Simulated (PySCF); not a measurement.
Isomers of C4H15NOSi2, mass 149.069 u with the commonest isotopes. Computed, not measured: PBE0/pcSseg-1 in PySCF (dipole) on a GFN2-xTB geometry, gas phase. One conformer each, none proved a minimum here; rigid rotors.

Question: Order these by out-of-plane moment Σ m c² = (Ia + Ib − Ic)/2, largest first.
A. `[CH3:1][C:2]([CH3:3])([CH2:4][NH2:5])[SiH2:6][O:7][SiH3:8]` with C1–C2–C4–N5 174°, C2–C4–N5–H 56° and -64°, C1–C2–Si6–O7 55°, C2–Si6–O7–Si8 30°
B. `[CH3:1][CH2:2][NH:3][SiH2:4][C@@H:5]([CH3:6])[O:7][SiH3:8]` with C1–C2–N3–Si4 148°, C2–N3–Si4–C5 180°, N3–Si4–C5–C6 -179°, Si4–C5–O7–Si8 177°
C. `[CH3:1][CH2:2][O:3][SiH2:4][CH2:5][N:6]([CH3:7])[SiH3:8]` with C1–C2–O3–Si4 78°, C2–O3–Si4–C5 180°, O3–Si4–C5–N6 61°, Si4–C5–N6–C7 71°

Answer: C (80.98 u·Å²), A (70.09 u·Å²), B (27.63 u·Å²).

Question: Order these by rotational constant B, smallest first.
A. `[CH3:1][CH2:2][NH:3][SiH2:4][C@@H:5]([CH3:6])[O:7][SiH3:8]` with C1–C2–N3–Si4 148°, C2–N3–Si4–C5 180°, N3–Si4–C5–C6 -179°, Si4–C5–O7–Si8 177°
B. `[CH3:1][C:2]([CH3:3])([CH2:4][NH2:5])[SiH2:6][O:7][SiH3:8]` with C1–C2–C4–N5 174°, C2–C4–N5–H 56° and -64°, C1–C2–Si6–O7 55°, C2–Si6–O7–Si8 30°
C. `[CH3:1][CH2:2][O:3][SiH2:4][CH2:5][N:6]([CH3:7])[SiH3:8]` with C1–C2–O3–Si4 78°, C2–O3–Si4–C5 180°, O3–Si4–C5–N6 61°, Si4–C5–N6–C7 71°

Answer: A (641.9 MHz), B (755.2 MHz), C (845.2 MHz).

Question: Order these by rotational constant C, largest first.
A. `[CH3:1][C:2]([CH3:3])([CH2:4][NH2:5])[SiH2:6][O:7][SiH3:8]` with C1–C2–C4–N5 174°, C2–C4–N5–H 56° and -64°, C1–C2–Si6–O7 55°, C2–Si6–O7–Si8 30°
B. `[CH3:1][CH2:2][NH:3][SiH2:4][C@@H:5]([CH3:6])[O:7][SiH3:8]` with C1–C2–N3–Si4 148°, C2–N3–Si4–C5 180°, N3–Si4–C5–C6 -179°, Si4–C5–O7–Si8 177°
C. `[CH3:1][CH2:2][O:3][SiH2:4][CH2:5][N:6]([CH3:7])[SiH3:8]` with C1–C2–O3–Si4 78°, C2–O3–Si4–C5 180°, O3–Si4–C5–N6 61°, Si4–C5–N6–C7 71°

Answer: C (718.2 MHz), A (695.0 MHz), B (524.8 MHz).

```tsv
SMILES	point group	Ia (u·Å²)	Ib (u·Å²)	Ic (u·Å²)	κ	μa (D)	μb (D)	μc (D)
CC(C)(CN)[SiH2]O[SiH3]	C1	198.17	669.22	727.20	-0.94	0.93	0.75	0.56
CCO[SiH2]CN(C)[SiH3]	C1	267.64	597.97	703.65	-0.78	1.39	0.51	0.63
CCN[SiH2][C@@H](C)O[SiH3]	C1	230.92	787.36	963.02	-0.86	0.04	0.07	0.50
```

Run times: 3 timed runs behind this (PBE0/pcSseg-1 NMR shielding; inputs of 23 atoms) took 81 s to 2.4 min of wall time each, on one thread of Arm Neoverse N1 or Intel Xeon at 2.5 GHz. The hosts were shared, so the times are rough.
